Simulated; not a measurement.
Input:

Input:
```yaml
crystal:
  periodic: [false, false, false]
  atoms:
    - {symbol: B, position_ang: [-0.00000000, -0.00000000, -0.78400376]}
    - {symbol: B, position_ang: [0.00000000, 0.00000000, 0.78400376]}
basis:
  gaussian:
    orbitals: def2-TZVP
hamiltonian:
  xc: {name: PBE0}
magnetization: {spin_polarized: true, initial_magnetization: 2}
relax: {f_tol: 0.003, max_steps: 100}
```

**Question.** Predict the final energy.

**Answer.** -49.35517 Eh (PBE0/def2-TZVP). The basis has 62 functions.

The determinant is a broken-symmetry unrestricted solution for triplet B2, with a spurious dipole of 0.14 D, and is spin-contaminated: <S^2> is 2.71 against 2.00 for a pure state. A nearly pure triplet solution (<S^2> 2.01) lies higher, at -49.34043 Eh, and is unstable to orbital rotations.
